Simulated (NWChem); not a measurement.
Ionisation of C$_{2}$H$_{7}$N$_{2}$

```
C
H 1 1.1133
H 1 1.1218 2 106.05
N 1 1.4604 2 108.33 3 124.33
H 4 1.0276 1 110.03 2 -57.36
H 4 1.0292 5 105.28 1 118.03
C 1 1.5378 2 108.08 3 -115.79
H 7 1.1170 1 110.25 2 -175.64
H 7 1.1252 8 103.78 1 -114.20
N 7 1.4316 8 109.15 9 -115.38
H 10 1.0438 7 106.35 8 -158.86
```
Charge 0, spin multiplicity 2.

The numbers come from NWChem runs, not from measurements. All single points use one geometry, from UPBE/def2-SVP, a minimum by its harmonic frequencies. It is one conformer; others weren't searched.

Basis set: def2-TZVP. The species with one electron less has spin multiplicity 3 and keeps the geometry of the parent. Δ marks differences of total energies (open shells unrestricted). −ε marks an orbital energy of the parent. That orbital need not have the symmetry of the hole or added electron in the Δ rows.

B3LYP has NWChem's definition, with VWN1-RPA local correlation. The structure started from a generated list of species. No SCF solution was tested for a lower state. Open-shell Hartree-Fock references start from PBE0 orbitals.

Q: Order these methods by the first vertical ionisation energy they give, lowest first: −ε(beta HOMO) of HF, G0W0@CAM-B3LYP, ΔCAM-B3LYP, ΔB3LYP, G0W0@PBE0, −ε(beta HOMO) of CAM-B3LYP.

A: −ε(beta HOMO) of CAM-B3LYP (8.64 eV), ΔB3LYP (9.40 eV), G0W0@PBE0 (9.53 eV), ΔCAM-B3LYP (9.72 eV), G0W0@CAM-B3LYP (9.80 eV), −ε(beta HOMO) of HF (10.86 eV)
